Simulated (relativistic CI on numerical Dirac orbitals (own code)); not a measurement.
# Line list: Electric-dipole lines, At⁶⁹⁺

Calculated at this level of theory: Dirac-Coulomb-Breit CI, KLI orbitals optimised for each configuration, model QED, unscaled Slater integrals (own radial code, finite nucleus).

Configurations in the expansion (outside the closed core [Ne]): 3s²3p⁴, 3s²3p³3d, 3s3p⁵, 3p⁶, 3s3p⁴3d, 3s3p³3d², 3p⁵3d, 3s²3p²3d4p, 3s²3p³4s, 3s3p³3d4s, 3p⁵4s, 3s²3p³4p, 3s²3p²3d², 3s²3p3d³, 3s3p²3d³, 3s²3p3d²4s, 3s²3p3d²4p, 3p⁴3d², 3p³3d³, 3p³3d²4s, 3p³3d²4p. Double excitations out of closed p, d and f shells are left out; levels of such configurations are missing from the list, as are those of other unlisted configurations, and high levels can miss mixing partners.

| λ vac (Å) | Lower | Upper | A (s⁻¹) | E lower (Ry) | E upper (Ry) |
| --- | --- | --- | --- | --- | --- |
| 11.787 | 3s²3p²3d² ³F2 [11] | 3s²3p3d³ ³D°1 [137] | 1.63e+13 | 42.214 | 119.523 |
| 11.898 | 3s²3p³3d ³D°2 [3] | 3s²3p²3d² ³D1 [63] | 1.38e+13 | 20.638 | 97.231 |
| 11.907 | 3s²3p²3d² ³F3 [15] | 3s²3p3d³ ³F°3 [182] | 6.97e+12 | 54.257 | 130.788 |
| 11.910 | 3s²3p³3d ³D°1 [4] | 3s²3p²3d² ³P0 [66] | 2.41e+13 | 21.430 | 97.944 |
| 11.914 | 3s²3p²3d² ³P2 [16] | 3s²3p3d³ ⁵P°1 [187] | 1.63e+13 | 55.232 | 131.721 |
| 11.914 | 3s²3p⁴ ³P2 [1] | 3s²3p³3d ³D°1 [33] | 6.04e+12 | 0.000 | 76.485 |
| 11.933 | 3s²3p²3d² ¹G4 [17] | 3s²3p3d³ ¹F°3 [189] | 1.57e+13 | 55.652 | 132.018 |
| 11.972 | 3s²3p²3d² ³F3 [15] | 3s²3p3d³ ³D°2 [181] | 1.59e+13 | 54.257 | 130.376 |
| 11.984 | 3s²3p²3d² ³P1 [18] | 3s²3p3d³ ³D°2 [188] | 1.11e+13 | 55.713 | 131.756 |
| 11.984 | 3s²3p³3d ³F°3 [6] | 3s²3p²3d² ³D2 [64] | 1.59e+13 | 21.449 | 97.490 |
| 12.004 | 3s²3p³3d ³D°3 [9] | 3s²3p²3d² ³P2 [111] | 1.73e+13 | 34.504 | 110.420 |
| 12.006 | 3s²3p³3d ³F°4 [7] | 3s²3p²3d² ³D3 [103] | 1.65e+13 | 32.190 | 108.092 |
| 12.017 | 3s²3p²3d² ¹G4 [17] | 3s²3p3d³ ³F°4 [185] | 1.63e+13 | 55.652 | 131.486 |
| 12.045 | 3s²3p³3d ³F°3 [6] | 3s²3p²3d² ³F3 [62] | 2.02e+13 | 21.449 | 97.103 |
| 12.057 | 3s²3p³3d ³D°2 [3] | 3s²3p²3d² ³F2 [61] | 9.08e+12 | 20.638 | 96.217 |
| 12.061 | 3s²3p²3d² ³P2 [16] | 3s²3p3d³ ³F°3 [182] | 7.83e+12 | 55.232 | 130.788 |
| 12.071 | 3s²3p³3d ³D°2 [8] | 3s²3p²3d² ³P1 [105] | 1.74e+13 | 32.906 | 108.396 |
| 12.086 | 3s²3p³3d ³D°1 [10] | 3s²3p²3d² ¹D2 [114] | 1.36e+13 | 35.547 | 110.945 |
| 12.089 | 3s²3p⁴ ³P2 [1] | 3s²3p³3d ³S°1 [32] | 1.34e+13 | 0.000 | 75.378 |
| 12.134 | 3s²3p³3d ³D°3 [9] | 3s²3p²3d² ³F3 [109] | 1.23e+13 | 34.504 | 109.602 |
| 12.135 | 3s²3p³3d ³D°3 [9] | 3s²3p²3d² ³F4 [108] | 1.10e+13 | 34.504 | 109.595 |
| 12.159 | 3s²3p³3d ³D°2 [8] | 3s²3p²3d² ¹D2 [101] | 1.10e+13 | 32.906 | 107.853 |
| 12.163 | 3s²3p³3d ³F°4 [7] | 3s²3p²3d² ³F4 [97] | 1.57e+13 | 32.190 | 107.112 |
| 12.170 | 3s²3p³3d ³D°2 [8] | 3s²3p²3d² ³F3 [100] | 9.46e+12 | 32.906 | 107.784 |
| 12.187 | 3s²3p⁴ ³P2 [1] | 3s²3p³3d ³D°2 [31] | 1.33e+13 | 0.000 | 74.774 |
| 12.195 | 3s²3p⁴ ¹S0 [2] | 3s²3p³3d ³D°1 [33] | 1.25e+13 | 1.759 | 76.485 |
| 12.209 | 3s²3p³3d ³D°1 [10] | 3s²3p²3d² ³D1 [110] | 1.35e+13 | 35.547 | 110.183 |
| 12.240 | 3s²3p³3d ³F°4 [7] | 3s²3p²3d² ¹H5 [94] | 5.94e+12 | 32.190 | 106.640 |
| 12.305 | 3s²3p³3d ³F°4 [7] | 3s²3p²3d² ³H5 [93] | 3.10e+12 | 32.190 | 106.246 |
| 12.308 | 3s²3p²3d² ³F2 [11] | 3s²3p3d³ ³F°2 [125] | 1.34e+13 | 42.214 | 116.250 |
| 12.314 | 3s²3p⁴ ³P2 [1] | 3s²3p³3d ³D°3 [30] | 8.70e+12 | 0.000 | 74.000 |
| 12.461 | 3s²3p⁴ ¹D2 [14] | 3s²3p³3d ¹F°3 [162] | 6.54e+12 | 51.231 | 124.360 |
| 12.473 | 3s²3p²3d² ³F3 [15] | 3s²3p3d³ ³H°4 [177] | 4.86e+12 | 54.257 | 127.318 |
| 12.547 | 3s²3p²3d² ³F3 [15] | 3s²3p3d³ ⁵G°3 [175] | 6.10e+12 | 54.257 | 126.885 |
| 12.572 | 3s²3p³3d ³D°2 [3] | 3s3p⁴3d ³D2 [59] | 5.88e+12 | 20.638 | 93.124 |
| 12.675 | 3s²3p³3d ³D°2 [3] | 3s²3p²3d² ⁵G3 [56] | 5.01e+12 | 20.638 | 92.535 |
| 12.710 | 3s²3p³3d ³D°1 [4] | 3s3p⁴3d ³D2 [59] | 5.77e+12 | 21.430 | 93.124 |
| 12.715 | 3s²3p²3d² ¹G4 [17] | 3s²3p3d³ ³I°5 [178] | 6.08e+12 | 55.652 | 127.323 |
| 12.762 | 3s²3p³3d ³F°3 [6] | 3s²3p²3d² ³H4 [57] | 2.82e+12 | 21.449 | 92.855 |
| 13.034 | 3s²3p²3d² ³F2 [11] | 3s3p³3d² ³G°3 [117] | 8.78e+12 | 42.214 | 112.130 |
| 13.287 | 3s²3p²3d² ¹G4 [17] | 3s3p³3d² ³G°5 [161] | 4.25e+12 | 55.652 | 124.233 |
| 13.532 | 3s²3p⁴ ³P2 [1] | 3s3p⁵ ³P°2 [20] | 2.60e+12 | 0.000 | 67.341 |
| 26.410 | 3s²3p⁴ ³P2 [1] | 3s²3p³3d ³D°3 [9] | 1.04e+12 | 0.000 | 34.504 |
| 26.643 | 3s²3p³3d ³F°3 [6] | 3s²3p²3d² ¹G4 [17] | 6.36e+11 | 21.449 | 55.652 |
| 27.974 | 3s²3p³3d ³D°3 [9] | 3s²3p²3d² ³F4 [19] | 7.92e+11 | 34.504 | 67.079 |

Terms are leading LS components. Brackets give the number of a level in order of energy, since labels repeat. The list gives strong lines, with weight on those to low levels, without lines whose two gauges differ by over a factor of 2.5, among the lowest 200 of 3382 levels, so that lines to higher ones, which can be the strongest, are missing. Levels whose partners in the same complex of configurations lie outside the list can be far off, and so can their lines. Rates are taken at the computed energies, electric ones in the length gauge.

At this charge energies of transitions that change n are usually good to better than 1 %, and those within a shell (Δn = 0) to a few per cent.

LS names give the leading component of a level, which can be under half, so a name can repeat, a term be missing and a line seem to break the LS rules.

Timing: the run behind this took 1.5 s on one thread of Intel Xeon 6975P-C (Granite Rapids). The host was shared, so the time is rough.
